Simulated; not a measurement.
Fr LXXXIV, 4 electrons, occupied as [He] 2s2 (the NIST ground configuration). Method: Dirac Kohn-Sham, exchange-only LDA, spin-unpolarised, spherical densities, finite nucleus; Fermi nuclear charge, rms radius 5.6951 fm; computed with a radial shooting solver on a logarithmic mesh with Libxc functionals.

Unscreened Slater integrals over Kohn-Sham orbitals (cm^-1). Large and small components are both included.

\begin{tabular}{lr}
integral & value \\ \hline
F0(2s1/2,2s1/2) & 3369800 \\
F0(2s1/2,1s1/2) & 4924900 \\
G0(2s1/2,1s1/2) & 646690 \\
F0(1s1/2,1s1/2) & 1.4231e+07 \\
\end{tabular}

Cost: the run behind this took 0.01 s on one thread (processor not recorded).
